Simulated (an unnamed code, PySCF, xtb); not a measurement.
Energy difference 2 R1 → P1 + P2, each structure at its B3LYP-D3(BJ)/def2-SVP stationary point, reached from a drawn start (curvature not checked).
R1: C6H17NSi (SMILES CC(C)N([SiH3])C(C)C), charge 0, multiplicity 1.
P1, SiH4 (SMILES [SiH4]) (charge 0, multiplicity 1, Z-matrix in Å and degrees):
```
Si
H 1 1.4904
H 1 1.4904 2 109.47
H 1 1.4904 2 109.47 3 -120.00
H 1 1.4904 2 109.47 3 120.00
```
P2: C12H30N2Si (SMILES CC(C)N([SiH2]N(C(C)C)C(C)C)C(C)C), charge 0, multiplicity 1.

```
level                     reaction energy (kJ/mol)
------------------------  ------------------------
GFN1-xTB                                      41.2
GFN2-xTB                                      11.1
HF/cc-pV(D+d)Z                                10.6
HF/cc-pV(T+d)Z                                15.0
PBE/def2-TZVPP                                 1.2
PBE-D3(BJ)/def2-TZVPP                        -13.8
PBE-D4/def2-TZVPP                            -13.7
r2SCAN/def2-TZVPP                             -5.8
r2SCAN-D3(BJ)/def2-TZVPP                     -14.1
r2SCAN-D4/def2-TZVPP                         -13.7
B3LYP/def2-TZVPP                               8.1
B3LYP-D3(BJ)/def2-TZVPP                      -13.2
B3LYP-D4/def2-TZVPP                          -12.6
PBE0/def2-TZVPP                                1.1
PBE0-D3(BJ)/def2-TZVPP                       -13.5
PBE0-D4/def2-TZVPP                           -13.3
wB97X-V/def2-TZVPP                           -14.2
wB97M-V/def2-TZVPP                           -16.5
MP2/cc-pV(D+d)Z                              -20.8
MP2/cc-pV(T+d)Z                              -18.3
SCS-MP2/cc-pV(D+d)Z                          -14.1
SCS-MP2/cc-pV(T+d)Z                          -11.2
```

P less R. No zero-point or thermal terms. One arrangement of each flexible species, with no search for the lowest.

Correlated levels freeze the cores.

Run with the unnamed code (Gaussian basis) for Hartree–Fock, density functionals and correlated methods; PySCF for the D3/D4 terms; xtb for the GFN methods. No computed number here is a measurement.

The unnamed code is a program for electronic structure.
